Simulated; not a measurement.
Ionisation ladder of mendelevium, from Md68+ to Md91+ (ions without a valid solution omitted). Each ion is in the ground configuration listed by NIST, and IE = E(next ion) - E(this ion). All-electron calculation, scalar-relativistic Kohn-Sham, SCAN, spin-polarised, spherical densities, finite nucleus; open shells are filled with parallel spins first (spin-orbit coupling, left out, can overturn this in heavy ions); meta-GGA in the generalised Kohn-Sham scheme; Fermi nuclear charge, rms radius 5.89 fm (estimated from 0.836 A^(1/3) + 0.57 fm). Program: a radial shooting solver on a logarithmic mesh with Libxc functionals.

species      configuration  E (hartree)  IE, Delta-SCF (eV)  -e(HOMO) (eV)     HOMO  <r> HOMO (bohr)  IE, NIST (eV)    kind  error (eV)
Md68+    [Ar] 3d10 4s2 4p3  -31430.0575              5125.9         5088.6    4p up            0.264           4970  theory      +155.9
Md69+    [Ar] 3d10 4s2 4p2  -31241.6845              5208.3         5171.5    4p up            0.263           5580  theory      -371.7
Md70+    [Ar] 3d10 4s2 4p1  -31050.2837              5288.7         5253.0    4p up            0.262           5680  theory      -391.3
Md71+        [Ar] 3d10 4s2  -30855.9286              5959.0         5926.6       4s            0.248           5930  theory       +29.0
Md72+        [Ar] 3d10 4s1  -30636.9380              6056.9         6024.2    4s up            0.247           6030  theory       +26.9
Md73+            [Ar] 3d10  -30414.3499              9570.4         9483.5       3d            0.119           9430  theory      +140.4
Md74+             [Ar] 3d9  -30062.6425              9759.2         9672.0  3d down            0.118           9620  theory      +139.2
Md75+             [Ar] 3d8  -29703.9974              9948.2         9860.8  3d down            0.118           9810  theory      +138.2
Md76+             [Ar] 3d7  -29338.4072             10137.1        10049.7  3d down            0.117          10020  theory      +117.1
Md77+             [Ar] 3d6  -28965.8738             10325.8        10238.5  3d down            0.117          10220  theory      +105.8
Md78+             [Ar] 3d5  -28586.4086             10587.3        10496.1    3d up            0.116          10410  theory      +177.3
Md79+             [Ar] 3d4  -28197.3339             10784.3        10692.8    3d up            0.115          10930  theory      -145.7
Md80+             [Ar] 3d3  -27801.0173             10981.5        10889.8    3d up            0.115          11130  theory      -148.5
Md81+             [Ar] 3d2  -27397.4542             11178.6        11086.9    3d up            0.114          11350  theory      -171.4
Md82+             [Ar] 3d1  -26986.6499             11375.2        11283.7    3d up            0.113          11560  theory      -184.8
Md83+                 [Ar]  -26568.6190             12561.9        12485.2       3p            0.126          12130  theory      +431.9
Md84+         [Ne] 3s2 3p5  -26106.9778             12735.8        12659.8  3p down            0.125          12310  theory      +425.8
Md85+         [Ne] 3s2 3p4  -25638.9469             12904.6        12831.1  3p down            0.125          12500  theory      +404.6
Md86+         [Ne] 3s2 3p3  -25164.7104             13147.3        13067.7    3p up            0.124          12680  theory      +467.3
Md87+         [Ne] 3s2 3p2  -24681.5550             13324.1        13245.2    3p up            0.124          14560  theory     -1235.9
Md88+         [Ne] 3s2 3p1  -24191.9020             13496.1        13419.4    3p up            0.123          14800  theory     -1303.9
Md91+                 [Ne]  -22565.0667               32579          32362       2p           0.0467          31000  theory     +1579.2

Reference values: NIST Atomic Spectra Database (exp. = measured, semi-emp. = semi-empirical, theory = theoretical value adopted there). The ionisation energy per charge of the ion left behind rises most, in proportion, at Md91+ ([Ne]), from 151.64 to 354.12 eV. Open shells are spherical and high-spin; term and fine-structure splittings are not resolved. Spin-orbit splitting is averaged out at the scalar-relativistic level.

Run times: 24 timed runs behind this took 0.09 to 0.61 s of wall time each (median 0.15 s), on one thread (processor not recorded).
